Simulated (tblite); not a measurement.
Species: C₆H₈ClNO (charge -1 and doublet state).
Structure used (GFN2-xTB), in Å, numbered top down from 1:
```
atom  x, y, z in Å
C1     3.002    0.610   -0.930
C2     2.109   -0.220   -0.346
N3     0.901    0.169    0.076
C4     0.095   -0.740    0.622
C5    -1.184   -0.493    1.124
C6    -2.022   -1.452    1.666
Cl7   -1.434   -3.007    2.162
O8    -1.795    0.765    1.107
C9    -1.604    1.528   -0.062
H10    3.966    0.255   -1.256
H11    2.779    1.652   -1.083
H12    2.396   -1.280   -0.212
H13    0.439   -1.783    0.705
H14   -2.955   -1.189    2.132
H15   -1.973    2.530    0.164
H16   -2.182    1.112   -0.899
H17   -0.544    1.554   -0.330
```

Method: GFN2-xTB as coded in tblite; computed harmonic values from a numerical Hessian at the method's own geometry, unscaled. Errors from tens to a few hundred cm⁻¹ against measured bands are possible. One conformer, not necessarily the lowest. Open shells enter through the occupations alone, without spin polarisation, and single modes of such species can be off by tens of per cent.

Harmonic wavenumbers (cm⁻¹): 68.9, 94.2, 101.2, 138.2, 152.2, 171.9, 188.3, 267.1, 294.4, 348.5, 382.0, 471.5, 491.0, 531.5, 619.8, 634.0, 664.1, 790.7, 797.4, 874.3, 961.3, 971.3, 1057.3, 1136.9, 1149.3, 1175.8, 1243.9, 1302.6, 1313.7, 1325.4, 1381.3, 1408.4, 1441.3, 1464.8, 1486.7, 1569.3, 1605.4, 2744.3, 2813.3, 2868.3, 2933.3, 2975.4, 3076.4, 3097.1, 3106.2.

A = 1879, B = 764.1, C = 550.0 MHz; mass 145.029 u (most abundant isotopes); point group C1, symmetry number 1; spin multiplicity 2.

Question: Zero-point energy?

Answer: Half the sum of the wavenumbers: 26845 cm⁻¹ = 76.75 kcal/mol.

Question: Entropy at 500 K, 1 bar (ideal gas, RRHO, classical rotation)?

Answer: Translation 43.42, rotation 31.93, vibration 51.09, spin (R ln 2) 1.38: S = 127.8 cal/(mol K).

Question: And Cp and H(500 K) − H(0)?

Answer: Cp = 54.87 cal/(mol K), of which vibrations give 46.93 (their classical limit is 45 R = 89.4); H(500 K) − H(0) = 16.93 kcal/mol without the zero-point energy, 12.96 from vibrations.

Question: Blend soft modes into free rotors: weight 1/[1 + (100 cm⁻¹/ν̃)⁴] for the oscillator and the rest for a rotor with moment μB/(μ + B), μ = h/(8π²ν), B = 10⁻⁴⁴ kg m². What vibrational entropy results?

Answer: 48.34 cal/(mol K) in place of 51.09, which changes −T·S at 500 K by +1.38 kcal/mol.

Question: Which modes carry the vibrational entropy at 500 K?

Answer: 68.9 cm⁻¹: 5.21; 94.2 cm⁻¹: 4.59; 101.2 cm⁻¹: 4.45; 138.2 cm⁻¹: 3.83; 152.2 cm⁻¹: 3.64; 171.9 cm⁻¹: 3.41 cal/(mol K); the other 39 give 25.97 together.

Hindered rotation and anharmonicity are outside this model. Other conformers, if any are populated, would add a mixing term that is left out. The structure is chiral; the term R ln 2 for an equal mix with its mirror image is left out.

Time: 2.5 s wall. Hardware: AMD EPYC, one thread (shared host). The figure is for the frequency step alone.
